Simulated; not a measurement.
An input meant for (AgH)4 ring (Ag₄H₄) (charge 0, singlet).

```yaml
crystal:
  periodic: [false, false, false]
  atoms:
    - {symbol: Ag, position_ang: [-0.423852, 1.641532, -0.932930]}
    - {symbol: H, position_ang: [0.630050, 2.424182, 0.282380]}
    - {symbol: Ag, position_ang: [1.107663, 0.990547, 1.239687]}
    - {symbol: H, position_ang: [1.410272, -0.599659, 2.001241]}
    - {symbol: Ag, position_ang: [0.423805, -1.641533, 0.932968]}
    - {symbol: H, position_ang: [-0.629619, -2.424257, -0.282751]}
    - {symbol: Ag, position_ang: [-1.107617, -0.990563, -1.239719]}
    - {symbol: H, position_ang: [-1.410713, 0.599762, -2.000887]}
basis:
  gaussian: {orbitals: def2-mTZVPP, nuclear_model: gaussian}
magnetization: {spin_polarized: true, initial_magnetization: 6}
hamiltonian: {xc: {name: RPBE}, dispersion: d4}
scf: {omitted_lower_state_checks: [starts]}
output: {forces: true}
```

```sh
$ dft run in.yaml --threads 4 --pin off --events-out ev --progress --plain --max-ram 3916MiB
```

Output, abridged:

```
Functional definition: RPBE
1644 factors; their error is unknown
mean field evaluation 1: about -16060.4622 eV, gradient 1.5e1 eV
mean field evaluation 2: about -16059.1640 eV, gradient 2.7e1 eV
mean field evaluation 4: about -16061.5240 eV, gradient 2.9e0 eV
mean field evaluation 8: about -16061.5243 eV, gradient 2.9e0 eV
mean field evaluation 16: about -16061.5973 eV, gradient 3.0e-2 eV
mean field -16061.59737868 eV, -590.2528167249 hartree, gradient 1.7e-6 eV, S^2 12.010369; 0 other end points of the search recorded, 0 dependent functions left out
reference -16061.59742814 eV, -590.2528185424 hartree; 43, 37 occupied and 109, 115 virtual orbitals, 1644 factors
Total energy: -16062.79612790 eV, -590.2968699462 hartree
Atom 0 at    -0.423852     1.641532    -0.932930 Å, force    -0.012346     0.434529    -0.114876 eV/Å
Atom 1 at     0.630050     2.424182     0.282380 Å, force     0.068730     0.264454     0.030945 eV/Å
Atom 2 at     1.107663     0.990547     1.239687 Å, force     0.213359     0.338867     0.204962 eV/Å
Atom 3 at     1.410272    -0.599659     2.001241 Å, force     0.230471    -0.098057     0.327055 eV/Å
Atom 4 at     0.423805    -1.641533     0.932968 Å, force     0.012324    -0.434493     0.114977 eV/Å
Atom 5 at    -0.629619    -2.424257    -0.282751 Å, force    -0.068803    -0.264456    -0.030870 eV/Å
Atom 6 at    -1.107617    -0.990563    -1.239719 Å, force    -0.213177    -0.338819    -0.205177 eV/Å
Atom 7 at    -1.410713     0.599762    -2.000887 Å, force    -0.230556     0.097975    -0.327017 eV/Å
Dipole moment:     0.000025    -0.000007    -0.000013 e Å
Checks for a lower state left out: starts
```

Question: What is wrong with this run?

Answer: The spin is set far too high (6 unpaired electrons typed, 0 in the singlet as meant). The calculation finished and met its thresholds. The result belongs to that input, not to the species as meant.

Time and hardware: the calculation behind this (8 atoms in its input) took 11 s of wall time on 4 threads of Intel Xeon Platinum 8375C. The host was shared with other jobs. The program was a development build.
